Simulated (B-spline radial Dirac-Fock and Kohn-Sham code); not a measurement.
# 5p3/2 photoionisation of Np near threshold

System: neutral neptunium, configuration 1s2 2s2 2p6 3s2 3p6 3d10 4s2 4p6 4d10 4f14 5s2 5p6 5d10 5f4 6s2 6p6 6d1 7s2. The computed 5p3/2 threshold is 222.4 eV; without correlation, outer thresholds are uncertain by 1 to 2 eV. With an open shell the threshold is an average over the terms of the final ion.

Input file task.json (cfg lists n, l and occupation; rrms is the nuclear radius in fm):

```json
{"items": [{
  "Z": 93,
  "q": 0,
  "cfg": [[1, 0, 2], [2, 0, 2], [2, 1, 6], [3, 0, 2], [3, 1, 6], [3, 2, 10], [4, 0, 2], [4, 1, 6], [4, 2, 10], [4, 3, 14], [5, 0, 2], [5, 1, 6], [5, 2, 10], [5, 3, 4], [6, 0, 2], [6, 1, 6], [6, 2, 1], [7, 0, 2]],
  "A": 237,
  "rrms": 5.7436,
  "do": ["binding", "quiet", "photo", "scan"],
  "hv": [21.22, 40.81, 60, 80, 100, 150, 200, 300, 400, 600, 800, 1000, 1253.6, 1486.9, 2000, 2984.4, 4000, 5414.7, 6000, 8047.8, 9251.7, 12000, 15000, 17479.3, 22162.9, 30000, 40000, 59318.2, 80000, 100000, 150000, 200000]
}]}
```

Launch: `python xray_run.py task.json out`

Model: independent-particle photoionisation in a Dirac-Hartree-Slater potential with a Latter tail, all multipoles, thresholds from Dirac-Fock ΔSCF. Program: a B-spline atomic structure program. Interchannel coupling and autoionising resonances are not included, so magnitudes near threshold are approximate.

| kinetic energy (eV) | σ (Mb) | β |
| --- | --- | --- |
| 1.5 | 0.316 | -0.10 |
| 1.9 | 0.320 | -0.11 |
| 2.3 | 0.324 | -0.13 |
| 2.9 | 0.328 | -0.15 |
| 3.7 | 0.332 | -0.17 |
| 4.6 | 0.336 | -0.19 |
| 5.7 | 0.340 | -0.21 |
| 7.2 | 0.342 | -0.24 |
| 9.0 | 0.343 | -0.28 |
| 11.2 | 0.343 | -0.31 |
| 14.0 | 0.341 | -0.35 |
| 17.5 | 0.336 | -0.40 |
| 21.9 | 0.329 | -0.44 |
| 27.4 | 0.319 | -0.48 |
| 34.2 | 0.303 | -0.52 |
| 42.8 | 0.285 | -0.56 |
| 53.5 | 0.268 | -0.58 |
| 66.9 | 0.251 | -0.57 |
| 83.7 | 0.235 | -0.54 |
| 104.7 | 0.217 | -0.48 |
| 130.9 | 0.199 | -0.37 |
| 163.6 | 0.181 | -0.23 |
| 204.6 | 0.162 | -0.07 |
| 255.8 | 0.143 | 0.11 |
| 319.9 | 0.125 | 0.30 |
| 400.0 | 0.106 | 0.50 |

The cross section shows no minimum in this range. Its largest value, 0.343 Mb, lies 9 eV above threshold, delayed by the centrifugal barrier of the l+1 channel. β ranges from -0.58 (at 53.5 eV) to 0.50.
